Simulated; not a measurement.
Cost and result up the ladder for NbCp2(NCO)2 (C₁₂H₁₀N₂NbO₂) (27 atoms). Charge 0, multiplicity 2. Geometry: PBE-D4/def2-SVP.

```csv
atom,x (Å),y (Å),z (Å)
Nb1,0.011,0.037,-0.049
C2,-1.806,-0.782,1.277
C3,-2.224,-0.829,-0.091
C4,-2.337,0.526,-0.546
C5,-1.993,1.389,0.526
C6,-1.638,0.593,1.654
H7,-1.682,-1.650,1.934
H8,-2.447,-1.727,-0.678
H9,-2.597,0.841,-1.562
H10,-1.931,2.482,0.470
H11,-1.321,0.968,2.635
C12,1.044,-1.372,1.601
C13,1.877,-0.224,1.426
C14,2.418,-0.293,0.097
C15,1.924,-1.469,-0.528
C16,1.054,-2.133,0.382
H17,0.521,-1.642,2.525
H18,2.089,0.553,2.170
H19,3.067,0.456,-0.372
H20,2.115,-1.770,-1.564
H21,0.507,-3.064,0.190
N22,-0.005,-0.104,-2.093
C23,0.035,-0.017,-3.301
O24,0.064,0.035,-4.493
N25,0.665,1.964,-0.284
C26,1.087,3.068,-0.547
O27,1.501,4.164,-0.777
```

The program on 2 threads of AMD EPYC 7R13 on a shared host and a share (18 GiB) of an NVIDIA H100 80GB HBM3. Times are rough, and most runs start from the orbitals of an earlier one. ωB97X-V/def2-TZVP serves as the yardstick here, not as an exact answer. Differences are given only for rows in sets of like size (and for xTB, whose basis is part of the method), since another set adds its own error. Binding counts from free atoms at the same level (Nb sextet, C triplet, H doublet, N quartet, O triplet; other spins of the atoms weren't run), without zero-point energy or a counterpoise term.

In the def2 sets Nb takes a core potential, while STO-3G treats all electrons; there is no spin–orbit coupling. LC-ωPBE has ω = 0.4 bohr⁻¹. Correlated methods freeze 16 core orbitals; core or outer-core shells of Nb are correlated, in sets that lack core-valence functions. The rows differ in basis, and correlated rows in double-zeta sets carry the largest basis error. Single mean-field runs in def2-TZVP are fitted with def2-universal-jkfit. No other spin state of charge 0 was run.

Correlated methods converge slowly with the basis, most of all in double-zeta sets.

| level | functions | wall time | binding energy per atom (eV) | difference from ωB97X-V/def2-TZVP (eV) |
| --- | --- | --- | --- | --- |
| HF/STO-3G | 117 | 5 s | 4.01 | – |
| PBE0-D4/def2-SVP | 305 | 6.5 s | 5.33 | – |
| MP2/def2-SVP | 305 | 7.5 s | 5.16 | – |
| PBE-D4/def2-SVP | 305 | 8 s | 5.50 | – |
| LC-ωPBE/def2-TZVP | 596 | 9 s | 5.18 | -0.01 |
| r2SCANh-D4/def2-TZVP | 596 | 9.5 s | 5.16 | -0.03 |
| ωB97X-V/def2-TZVP | 596 | 11 s | 5.19 | 0.00 |
| PBE-D4/def2-TZVP (with forces) | 596 | 12 s | 5.42 | 0.23 |
| r2SCAN-D4/def2-TZVP | 596 | 12 s | 5.21 | 0.02 |
| PBE0-D4/def2-TZVP (with forces) | 596 | 15 s | 5.25 | 0.06 |
